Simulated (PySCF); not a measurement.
Q: Write Cartesian coordinates for `CC(C)=[O]->[In]([Cl])([Cl])[Cl]` (In(OCMe2)Cl3) as optimised with PBE0-D3(BJ)/def2-SVP.

A: 
```
atom  x, y, z in Å
In1   -0.5000   -0.9974   -2.3042
O2    -0.4474   -0.9192   -0.0596
C3    -0.0069   -0.0372    0.6788
C4    -0.1095   -0.2151    2.1530
C5     0.6193    1.1966    0.1298
H6     0.8937   -0.1427    2.6025
H7    -0.7023    0.6131    2.5746
H8    -0.5737   -1.1772    2.3982
H9    -0.1099    1.6916   -0.5346
H10    1.4638    0.8979   -0.5151
H11    0.9587    1.8888    0.9087
Cl12   1.8259   -0.8424   -2.6454
Cl13  -1.6958    0.9956   -2.6684
Cl14  -1.6354   -2.9962   -2.6751
```

Any rigid rotation of these coordinates is as good. Atoms count from 1 in this order. Of the pairs four or more bonds apart, H9···Cl13 is among the closest relative to their van der Waals radii: 2.75 Å, 93 % of the sum of Bondi's values. The 3 Cl–In bonds span 2.328 Å (In1–Cl14) to 2.356 Å (In1–Cl12), a spread of 0.028 Å. In1 (indium bonded to 3 Cl and O) has angles from 96.9° to 121.0°.

Bonds between heavy atoms (Å): In1–O2 2.247, In1–Cl12 2.356, In1–Cl13 2.353, In1–Cl14 2.328, O2–C3 1.232, C3–C4 1.488, C3–C5 1.489.

Method: PBE0-D3(BJ)/def2-SVP geometry optimisation, gas phase, def2 core potentials past Kr in PySCF 2.14.0.

Point group: near Cs, missed by 0.15 Å at most; the miss may be what the optimiser left on a soft mode. Stationary, but not proved a minimum. One conformer, not necessarily the lowest (In1–O2–C3–C4 179°).

On Arm Neoverse V2, one thread, no GPU, shared host, this took 2.8 min wall and 0.70 GiB of memory at its peak. This is the geometry optimisation.
